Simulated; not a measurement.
Fm2+, configuration [Hg] 5f12 6p5 7s1 (not the ground configuration). Method: scalar-relativistic Kohn-Sham, PBE, spin-polarised, spherical densities, finite nucleus; open shells are filled with parallel spins first (spin-orbit coupling, left out, can overturn this in heavy ions); Fermi nuclear charge, rms radius 5.89 fm (estimated from 0.836 A^(1/3) + 0.57 fm); computed with a radial shooting solver on a logarithmic mesh with Libxc functionals.

X-ray form factor f0, the Fourier transform of the density (f0(0) = 98):

sin(theta)/lambda (1/angstrom),f0 (electrons)
0.05,96.942
0.1,94.067
0.15,90.030
0.2,85.433
0.25,80.681
0.3,76.024
0.4,67.540
0.5,60.453
0.6,54.630
0.8,45.699
1,39.147
1.25,32.921
1.5,27.897
2,20.249

Time and hardware: the run behind this took 0.38 s of wall time on one thread (processor not recorded).
